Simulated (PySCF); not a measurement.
Level of theory: B3LYP-D3(BJ)/def2-TZVP (PySCF). Isolated molecules, 0 K electronic values unless said otherwise. B3LYP has the VWN-RPA correlation part, as in Gaussian. Excitations are Tamm–Dancoff values on a coarser integration grid. The basis has no diffuse functions, so Rydberg states are missing or too high.

Reference species (SMILES): `CC1(C=C1)C` (neutral, multiplicity 1).

The S1 excitation (TDA) is 5.91 eV and the S1–T1 gap (TDA) is 1.68 eV. The T1 excitation (TDA) comes out as 4.23 eV.

Changed species: `C1C(=CC)C1`.

### Question
Give the shifts of the S1 excitation (TDA), S1–T1 gap (TDA) and T1 excitation (TDA).

### Answer
the S1 excitation (TDA) rises by 0.88 eV, to 6.79 eV; the S1–T1 gap (TDA) rises by 0.74 eV, to 2.42 eV; the T1 excitation (TDA) rises by 0.14 eV, to 4.37 eV.
